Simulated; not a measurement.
Reactions of `[BH2][SnH2][SiH2][SiH3]`.

Isolated molecules relaxed with PBE0-D4/def2-TZVP; ΔE leaves out vibrations. CCSD(T)/CBS adds triple-zeta CCSD(T) − MP2 to the extrapolated MP2 energy (def2 sets, frozen cores). This one scheme is used for every species. Functionals use def2-TZVPP. def2 core potentials past Kr. For Sn, Te outer-core shells are correlated without core-valence functions, which leaves a few kJ/mol of doubt a bond. Each species was taken in one conformer, which may not be the lowest.

```
                                                                                 reaction  ωB97X-V (kJ/mol)  B2PLYP (kJ/mol)  MP2/CBS(def2) (kJ/mol)
                     `[BH2][SnH2][SiH2][SiH3]` + H₂O → `[BH2][SnH2][OH]` + `[SiH3][SiH3]`                18               16                      32
   `[BH2][SnH2][SiH2][SiH3]` + `C[SiH2][TeH]` → `C[SiH2][Te][SiH3]` + `[BH2][SnH2][SiH3]`               -51              -54                     -67
                  `[BH2][SnH2][SiH2][SiH3]` + `C#C` → `[BH2][SnH2][C]#C` + `[SiH3][SiH3]`                17               15                      23
            `[BH2][SnH2][SiH2][SiH3]` + `N[SiH2]CO` → `BN[SiH2]CO` + `[SiH3][SiH2][SnH3]`              -145             -148                    -138
                  `[BH2][SnH2][SiH2][SiH3]` + `C#CN` → `C#CN[SiH3]` + `[BH2][SnH2][SiH3]`               -39              -46                     -46
`[BH2][SnH2][SiH2][SiH3]` + `F[SiH]1CO1` → `F[Si@@H]1O[C@H]1[SiH3]` + `[BH2][SnH2][SiH3]`                11                8                       7
                `[BH2][SnH2][SiH2][SiH3]` + `CCF` → `[BH2][SnH2][CH3]` + `FC[SiH2][SiH3]`                55               54                      57
                  `[BH2][SnH2][SiH2][SiH3]` + SiH₄ → `[BH2][SnH2][SiH3]` + `[SiH3][SiH3]`                 7                6                      12
                      `[BH2][SnH2][SiH2][SiH3]` + `CBCl` → `BCBCl` + `[SiH3][SiH2][SnH3]`               -27              -25                     -20
                               `[BH2][SnH2][SiH2][SiH3]` → `[BH2][SnH2][SiH3]` + `[SiH2]`               256              238                     263
```

Give the CCSD(T)/CBS values in the same order. (Estimate.)

The calculation gave: 29, -55, 22, -139, -39, 11, 57, 10, -20, 247 kJ/mol.

Largest T1 diagnostic: 0.014, for `[SiH2]`.

Wall-clock times of runs on species here (3 to 13 atoms): PBE0-D4/def2-TZVPP single point (23 runs), 0.2 to 4.1 s each; wB97X-V/def2-TZVPP single point (23 runs), 0.5 to 12 s each; PBE0-D4/def2-TZVP relaxation (23 runs), 0.8 to 82 s each; CCSD(T)/def2-TZVPP single point (23 runs), 0.3 s to 7.9 min each; PBE0-D4/def2-TZVP vibrational analysis (21 runs), 0.8 s to 3.2 min each. They ran on 2 to 4 threads of various AMD EPYC and Arm Neoverse processors (where recorded). Some hosts were shared with other jobs. The program was a development build.
